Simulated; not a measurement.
`[F][Zn][CH2][SeH]` + CH₃SH → `C[S][Zn][F]` + `C[SeH]` at 700 K and 1 bar (ligand exchange at a Zn–C bond).

Gas-phase electronic energies from the program, PBE0-D4/def2-TZVP geometries. CBS: MP2 limit from def2 TZ/QZ plus the TZ coupled-cluster correction, frozen cores. This one scheme is used for every species. For Se outer-core shells are correlated without core-valence functions, which leaves a few kJ/mol of doubt a bond. Scalar relativity is left out up to krypton. Each species was taken in one conformer, which may not be the lowest.

| species | CCSD(T)/CBS energy (Eh) | H − E (kJ/mol) | S (J/(mol·K)) |
| --- | --- | --- | --- |
| `[F][Zn][CH2][SeH]` | -4318.76177 | 157.7 | 435.9 |
| CH₃SH | -438.22835 | 160.2 | 309.0 |
| `C[S][Zn][F]` | -2315.86770 | 166.7 | 421.2 |
| `C[SeH]` | -2441.15625 | 157.6 | 325.3 |

H − E and S are ideal-gas, rigid-rotor, harmonic terms from PBE0-D4/def2-TZVP, for one conformer and one mirror image of each species. 1 Eh = 2625.50 kJ/mol, R = 8.31446 J/(mol·K).

Question: By hand: ΔE, ΔH, ΔS and ΔG.

Answer: ΔE = (-2315.86770) + (-2441.15625) − (-4318.76177) − (-438.22835) = -0.03383 Eh = -88.8 kJ/mol. Δ(H − E) = 166.7 + 157.6 − 157.7 − 160.2 = 6.4, so ΔH = -82.4 kJ/mol. ΔS = 421.2 + 325.3 − 435.9 − 309.0 = 1.6 J/(mol·K). ΔG = -82.4 − 700 × (1.6)/1000 = -83.5 kJ/mol.

Question: By hand: the equilibrium constant, and the temperature at which ΔG would vanish if ΔH and ΔS stayed fixed.

Answer: log₁₀ K = −ΔG/(RT ln 10) = 6.2. ΔH and −TΔS have one sign here, so there is no such temperature.

The number of gas molecules stays the same, so ΔS is small and ΔH decides. A doubt of 5 kJ/mol in ΔE shifts log₁₀ K by 0.4 here. Other conformers and mirror images would add mixing entropy, several J/(mol·K) or more a flexible species. These are equilibria of isolated gas molecules and say nothing of rates. Largest T1 diagnostic: 0.015 (customary marks: 0.02 for closed shells, 0.045 for open ones).

ΔS is within the doubt of such terms, so its sign, and with it that verdict, could turn.

Wall-clock times of runs on species here (6 to 7 atoms): PBE0-D4/def2-TZVP relaxation (4 runs), 2.7 to 33 s each; PBE0-D4/def2-TZVP vibrational analysis (4 runs), 7.5 s to 2.5 min each. They ran on 2 to 4 threads of Arm Neoverse V2 or Intel Xeon 6975P-C (where recorded). Some hosts were shared with other jobs. The program was a development build.
